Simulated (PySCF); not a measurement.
Two species compared at the same levels of theory.

First species: phenylsilane, C6H8Si.
SMILES with atom numbers: `[SiH3:1][c:2]1[cH:3][cH:4][cH:5][cH:6][cH:7]1` (hydrogens: H8, H9, H10 on Si1; H11 on C3; H12 on C4; H13 on C5; H14 on C6; H15 on C7)

Cartesian coordinates in Å at the GFN2-xTB level; atoms count from 1:
```xyz
15
C6H8Si angstrom
Si     2.4736   -0.0190    0.2238
C      0.5954   -0.0123    0.0493
C     -0.1238   -1.1899   -0.1299
C     -1.5017   -1.1778   -0.2528
C     -2.1905    0.0216   -0.1979
C     -1.4930    1.2053   -0.0219
C     -0.1159    1.1838    0.1005
H      3.0668    0.7679   -0.8612
H      2.9499   -1.4015    0.1556
H      2.8425    0.5745    1.5124
H      0.4051   -2.1319   -0.1745
H     -2.0405   -2.1046   -0.3907
H     -3.2667    0.0348   -0.2932
H     -2.0262    2.1446    0.0208
H      0.4206    2.1127    0.2376
```

Second species: C4H7NO2.
Bonds: C1–C2 (double), C2–N3, N3–C4, C4–O5 (double), C2–O6, O6–C7. Hydrogens: H8, H9 on C1; H10 on N3; H11 on C4; H12, H13, H14 on C7.

Levels: CAM-B3LYP/def2-SVPD for dipole moment, HOMO energy, LUMO energy, HOMO–LUMO gap, static isotropic polarisability and electronic spatial extent ⟨r²⟩ about the centre of nuclear charge; TDDFT CAM-B3LYP/def2-SVPD for lowest singlet excitation; TDA CAM-B3LYP/def2-SVPD for lowest triplet excitation (Tamm–Dancoff); GFN2-xTB for rotational constant A and rotational constant C. Geometries: GFN2-xTB. Each species is one conformer at its optimised geometry, gas phase, non-relativistic unless stated. Electronic properties by PySCF.

The conformers computed, where there is a choice (atom-mapped SMILES and torsion angles):
- `[CH2:1]=[C:2]([NH:3][CH:4]=[O:5])[O:6][CH3:7]`: C1–C2–N3–C4 0°, C2–N3–C4–O5 0°, C1–C2–O6–C7 0°

Values for the first species:

| Quantity | Value |
| --- | --- |
| Dipole moment | 0.66 D |
| HOMO energy | -8.59 eV |
| LUMO energy | 0.44 eV |
| HOMO–LUMO gap | 9.03 eV |
| Lowest singlet excitation | 5.45 eV |
| Lowest triplet excitation (Tamm–Dancoff) | 4.11 eV |
| Static isotropic polarisability | 93.9 au |
| Electronic spatial extent ⟨r²⟩ about the centre of nuclear charge | 996 bohr² |
| Rotational constant A | 5.454 GHz |
| Rotational constant C | 1.193 GHz |

Problem. Estimate the same properties for the second species, and the change in each.

Solution. 
```json
{"property": "dipole moment", "first": "0.66 D", "second": "3.84 D", "second less first": "+3.18 D"}
{"property": "HOMO energy", "first": "-8.59 eV", "second": "-7.96 eV", "second less first": "+0.63 eV"}
{"property": "LUMO energy", "first": "0.44 eV", "second": "0.92 eV", "second less first": "+0.48 eV"}
{"property": "HOMO–LUMO gap", "first": "9.03 eV", "second": "8.88 eV", "second less first": "-0.15 eV"}
{"property": "lowest singlet excitation", "first": "5.45 eV", "second": "5.45 eV", "second less first": "0.00 eV"}
{"property": "lowest triplet excitation (Tamm–Dancoff)", "first": "4.11 eV", "second": "4.19 eV", "second less first": "+0.08 eV"}
{"property": "static isotropic polarisability", "first": "93.9 au", "second": "65.8 au", "second less first": "-28.1 au"}
{"property": "electronic spatial extent ⟨r²⟩ about the centre of nuclear charge", "first": "996 bohr²", "second": "887 bohr²", "second less first": "-109 bohr²"}
{"property": "rotational constant A", "first": "5.454 GHz", "second": "7.839 GHz", "second less first": "+2.385 GHz"}
{"property": "rotational constant C", "first": "1.193 GHz", "second": "1.297 GHz", "second less first": "+0.104 GHz"}
```

On the first: The dipole matches unit charges of opposite sign 0.14 Å apart (1 e·Å = 4.8032 D). In wavenumbers S1 is 44000 cm⁻¹ (1 eV = 8065.54 cm⁻¹).

On the second: The polarisability is 9.76 Å³ as a volume (1 au = 0.148185 Å³), or 1.22 au for each of the 54 electrons. The principal polarisabilities are 45.3, 70.6 and 81.7 au; their mean is the isotropic value.

Time and hardware: of two timed runs behind this (TDDFT CAM-B3LYP/def2-SVPD; inputs of 14 to 15 atoms), the shorter needed 27 s of wall time and the longer 69 s, on one thread of Arm Neoverse N1 (where recorded). Some hosts were shared with other jobs, which can slow a run.
